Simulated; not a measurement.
A set of 12 reactions (substitution), with CCSD(T)/CBS values in kJ/mol:

| reaction | ΔE |
| --- | --- |
| `C=C=C(C)F` + HCl → `C=C=C(C)Cl` + H–F | -28.0 |
| `C[CH](C)[In]([OH])[SH]` + `CC(N)S` → `CSC(C)N` + `C[CH2][In]([OH])[SH]` | -10.8 |
| `FC(Cl)Br` + H₂Te → `FC(Cl)[TeH]` + HBr | -16.0 |
| `C=C[SiH](O)[SiH2]O` + `O[SiH2][SeH]` → `C=C[Se][SiH2]O` + `O[SiH2][SiH2]O` | 40.0 |
| `COBCCl` + `C[NH][SnH2][OH]` → `C[NH][SnH2][O]C` + `OBCCl` | -4.0 |
| `C#CC=C` + `[OH][SnH3]` → `C=C[O][SnH3]` + `C#C` | 43.1 |
| `CC(C)=CN` + `O=CCO` → `COCC=O` + `C/C=C/N` | 66.2 |
| `CCCCl` + `COB(O)F` → `COB(F)OC` + `CCCl` | 56.4 |
| `CN(C)BF` + `[CH3][SnH]([OH])[OH]` → `C[O][SnH]([CH3])[OH]` + `CNBF` | 42.8 |
| `O=CCC(=O)C(F)(F)F` + H–F → `O=C(F)C(F)(F)F` + `CC=O` | 2.5 |
| `CNC(C)=S` + `N=CCO` → `COCC=N` + `CC(N)=S` | 34.6 |
| `CNC(O)O` + `[F][In]([F])[SH]` → `C[S][In]([F])[F]` + `NC(O)O` | -20.5 |

Program: an electronic-structure code. Geometries: PBE0-D4/def2-TZVP. ΔE: electronic, gas phase. CCSD(T)/CBS adds triple-zeta CCSD(T) − MP2 to the extrapolated MP2 energy (def2 sets, frozen cores). This one scheme is used for every species. DFT in def2-TZVPP. B3LYP here is the variant with VWN-RPA as its local correlation; programs differ in this. Elements past krypton have def2 core potentials. For Br, In, Se, Sn, Te outer-core shells are correlated without core-valence functions, which leaves a few kJ/mol of doubt a bond. Scalar relativity is left out up to krypton. One conformer a species, not always the lowest.

Give the mean, mean absolute and largest difference (level minus CCSD(T)/CBS, kJ/mol) for: PBE0-D4, B3LYP-D4, ωB97X-V, ωB97M-V, B2PLYP, PBE, HF/def2-TZVPP, MP2/def2-TZVPP, SCS-MP2/def2-TZVPP, CCSD/def2-TZVPP, CCSD(T)/def2-TZVPP, MP2/def2-QZVPP, SCS-MP2/def2-QZVPP, HF/CBS(def2). (An estimate is asked.)

Computed: 
```json
{"level": "PBE0-D4", "mean": "-0.4", "mean absolute": "4.4", "largest": "-15.8"}
{"level": "B3LYP-D4", "mean": "-2.4", "mean absolute": "5.3", "largest": "-17.0"}
{"level": "ωB97X-V", "mean": "-1.5", "mean absolute": "6.1", "largest": "-17.4"}
{"level": "ωB97M-V", "mean": "-0.8", "mean absolute": "4.8", "largest": "-15.2"}
{"level": "B2PLYP", "mean": "-1.6", "mean absolute": "5.6", "largest": "-19.3"}
{"level": "PBE", "mean": "-1.9", "mean absolute": "7.2", "largest": "-28.8"}
{"level": "HF/def2-TZVPP", "mean": "-2.6", "mean absolute": "12.8", "largest": "-27.3"}
{"level": "MP2/def2-TZVPP", "mean": "0.9", "mean absolute": "3.5", "largest": "-8.2"}
{"level": "SCS-MP2/def2-TZVPP", "mean": "-0.5", "mean absolute": "2.8", "largest": "-6.3"}
{"level": "CCSD/def2-TZVPP", "mean": "0.5", "mean absolute": "4.0", "largest": "9.4"}
{"level": "CCSD(T)/def2-TZVPP", "mean": "0.2", "mean absolute": "2.9", "largest": "6.1"}
{"level": "MP2/def2-QZVPP", "mean": "0.7", "mean absolute": "3.9", "largest": "-11.8"}
{"level": "SCS-MP2/def2-QZVPP", "mean": "-0.6", "mean absolute": "1.9", "largest": "3.7"}
{"level": "HF/CBS(def2)", "mean": "-2.7", "mean absolute": "12.8", "largest": "-27.5"}
```

The largest T1 diagnostic in the set is 0.016, for `CC(N)=S` (customary mark 0.02).

CCSD(T)/CBS is a level of theory with its own doubt, and the functionals carry their triple-zeta basis error, so these figures describe this set and don't rank the functionals.

Wall-clock times of runs on species here (2 to 15 atoms): PBE0-D4/def2-TZVPP single point (47 runs), 0.15 to 47 s each on 2 to 4 threads, plus one NVIDIA H100 GPU for 6 of the runs; CCSD(T)/def2-QZVPP single point (7 runs), 0.75 s to 1.9 min each on 2 to 4 threads, plus one NVIDIA H100 GPU for one of the runs; B97M-V/def2-TZVPP single point (33 runs), 0.45 to 16 s each on 2 to 4 threads, plus one NVIDIA H100 GPU for one of the runs; wB97M-V/def2-TZVPP single point (47 runs), 0.55 to 21 s each on 2 to 4 threads, plus one NVIDIA H100 GPU for 6 of the runs; PBE0-D4/def2-TZVP relaxation (47 runs), 0.65 s to 2.2 min each on 2 to 4 threads, plus one NVIDIA H100 GPU for 6 of the runs; PBE0-D4/def2-TZVP vibrational analysis (33 runs), 1.2 s to 3.6 min each on 2 to 4 threads, plus one NVIDIA H100 GPU for one of the runs. They ran on various AMD EPYC, Arm Neoverse and Intel Xeon processors (where recorded). Some hosts and some GPUs were shared, and the program was a development build.
